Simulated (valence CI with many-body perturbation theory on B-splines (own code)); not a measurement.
# Mc LXXXIII in brief

Computed by valence CI with perturbative core correlation (CI+MBPT): five valence electrons over a frozen Dirac-Fock core [Ar] 3d10, a basis of 9 s, 9 p, 8 d, 6 f, 3 g, 1 h functions for each j, with the one-electron correlation potential Σ1 (screened to all orders), the two-electron term Σ2, the three-electron term Σ3, Breit, model QED; selected single and double excitations, second order for the rest, scaled by the run's own slope (own B-spline code, finite nucleus).

The last digits are not significant, and no measured levels were compared; by estimate large intervals hold to a few tenths of a per cent, small ones and those within an open d or f shell to about a per cent. Among the levels kept, up to 740 cm⁻¹ of a level comes from second order outside the variational space, and about a tenth of that is noise between levels of different J, which matters for small intervals. The start configuration was taken from a lighter ion of the sequence.

Levels are named by their leading jj configuration (3d3/2^4 stands for four electrons in 3d with j = 3/2), which in mixed levels can hold well under half, so a name can repeat and another be missing.

Rates and lifetimes use the calculated energies. Strong lines usually hold to 10 to 20 %, long lifetimes can be off by a factor of two.

(1) What is the ground level?

(2) What is the ionisation energy?

(3) How well does LS coupling describe the low levels?

(4) Where does the other parity begin?

(5) Name the longest-lived excited levels whose lifetime is computed, and their main decay.

(6) Among levels below 13923 × 10³ cm⁻¹, which E1 lines absorb most strongly from the ground level?

(7) What are the static dipole polarisabilities of the lowest levels?

Answers

(1) (4s^2 4p1/2^2 4p3/2) J=3/2, composition 50 % 4s²4p³ ²P° + 28 % 4s²4p³ ²D° + 23 % 4s²4p³ ⁴S°, g = 1.323.

(2) 7077.9 eV.

(3) Among the lowest 20 levels the leading LS term, summed over configurations, holds 55 % on average. For single configurations the figures are 55 % in LS and 98 % in jj coupling. Terms mix most in the J = 5/2 level at 4189.4 × 10³ cm⁻¹, where the leading one holds 37 %.

(4) At (4s^2 4p1/2^2 4d3/2) J=3/2, 2510.2 × 10³ cm⁻¹.

(5) (4s^2 4p1/2 4p3/2 4d5/2) J=9/2 at 13038 × 10³ cm⁻¹ lives 269 ps, mostly by E2 to (4s^2 4p1/2^2 4d5/2) J=5/2; (4s^2 4p1/2 4p3/2^2) J=1/2 at 9083.8 × 10³ cm⁻¹ lives 119 ps, mostly by M1 to (4s^2 4p1/2^2 4p3/2) J=3/2.

(6) to (4s^2 4p1/2 4p3/2 4d3/2) J=5/2 at 0.8547 nm, f = 1.01; to (4s^2 4p1/2 4p3/2 4d3/2) J=3/2 at 0.8522 nm, f = 0.998; to (4s 4p1/2^2 4p3/2^2) J=3/2 at 0.9152 nm, f = 0.450.

(7) (4s^2 4p1/2^2 4p3/2) J=3/2 0.00256 (tensor 5.9e-05) bohr³, of which the core gives 0.000241.

Cost: the calculation behind this took 53 s of wall time on one thread of Arm Neoverse V2. The host was shared, so the time is rough.
